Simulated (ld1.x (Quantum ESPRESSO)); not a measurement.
**Plane-wave convergence, TM potential for tantalum**

- Element: tantalum (Ta)
- Generator: ld1.x (Quantum ESPRESSO) 7.5
- Type: norm-conserving Troullier–Martins (Kleinman–Bylander form)
- Functional: LDA (PZ)
- Relativity: scalar-relativistic
- Frozen core: [Kr] 4d10 4f14 5s2
- Valence charge: 11
- Reference configuration: 5p6 5d3 6s1.5 6p0.5
- Partial waves: 6s (bound): rc 2.65 bohr; 5p (bound): rc 1.35 bohr; 5d (bound): rc 2.85 bohr
- Local potential: all-electron potential smoothed inside 1.10 bohr (lloc = -1)
- Core correction: none

Occupied shells without a wave of their own: 6p. They enter only through the test configuration that unscreens the potential.

The pseudo-atom Hamiltonian at the reference potential is diagonalised in spherical Bessel functions j_l(qr) that vanish at 20 bohr, with q² up to the cutoff. All-electron valence levels (Ry): 6s -0.4513, 5p -2.9651, 6p -0.1383, 5d -0.3281.

Problem. How do the lowest levels (Ry) of each channel move with the cutoff, and are there ghosts?

Solution.

```json
{"cutoff (Ry)": "8", "s #1": "-9.5172", "s #2": "-0.4476", "s #3": "-0.0198", "p #1": "-2.4701", "p #2": "-0.1028", "d #1": "-0.1482", "f #1": "0.0931", "f #2": "0.2076", "Σ f·Δε (mRy)": "3534.9"}
{"cutoff (Ry)": "15", "s #1": "-16.4216", "s #2": "-0.4509", "s #3": "-0.0198", "p #1": "-2.8933", "p #2": "-0.1371", "d #1": "-0.2987", "f #1": "0.0931", "f #2": "0.2075", "Σ f·Δε (mRy)": "521.9"}
{"cutoff (Ry)": "25", "s #1": "-20.9111", "s #2": "-0.4512", "s #3": "-0.0199", "p #1": "-2.9076", "p #2": "-0.1399", "d #1": "-0.3279", "f #1": "0.0931", "f #2": "0.2075", "Σ f·Δε (mRy)": "347.2"}
{"cutoff (Ry)": "40", "s #1": "-23.4618", "s #2": "-0.4513", "s #3": "-0.1559", "p #1": "-2.9458", "p #2": "-0.1404", "d #1": "-0.3281", "f #1": "0.0931", "f #2": "0.2075", "Σ f·Δε (mRy)": "116.7"}
{"cutoff (Ry)": "55", "s #1": "-24.1791", "s #2": "-1.0929", "s #3": "-0.4513", "p #1": "-2.9619", "p #2": "-0.1406", "d #1": "-0.3281", "f #1": "0.0931", "f #2": "0.2074", "Σ f·Δε (mRy)": "20.0"}
{"cutoff (Ry)": "80", "s #1": "-24.4362", "s #2": "-1.6648", "s #3": "-0.4513", "p #1": "-2.9633", "p #2": "-0.1410", "d #1": "-0.3281", "f #1": "0.0931", "f #2": "0.2074", "Σ f·Δε (mRy)": "11.6"}
{"cutoff (Ry)": "110", "s #1": "-24.4812", "s #2": "-1.8188", "s #3": "-0.4513", "p #1": "-2.9650", "p #2": "-0.1415", "d #1": "-0.3281", "f #1": "0.0931", "f #2": "0.2074", "Σ f·Δε (mRy)": "1.0"}
{"cutoff (Ry)": "160", "s #1": "-24.4857", "s #2": "-1.8402", "s #3": "-0.4513", "p #1": "-2.9651", "p #2": "-0.1416", "d #1": "-0.3281", "f #1": "0.0931", "f #2": "0.2074", "Σ f·Δε (mRy)": "0.2"}
{"cutoff (Ry)": "400", "s #1": "-24.4858", "s #2": "-1.8408", "s #3": "-0.4513", "p #1": "-2.9652", "p #2": "-0.1416", "d #1": "-0.3281", "f #1": "0.0931", "f #2": "0.2074", "Σ f·Δε (mRy)": "0.0"}
```

Result: ghost states, extra bound levels that the all-electron valence spectrum of the same l lacks: s at -333.1 eV, s at -25.0 eV (a true bound ghost makes a file unfit for plane-wave use); 10 mRy is reached at 90 Ry and 1 mRy at 120 Ry.

Its largest configuration-test error is -341 meV.

Time and hardware: the calculation behind this took 2.8 s of wall time on one thread (processor not recorded).
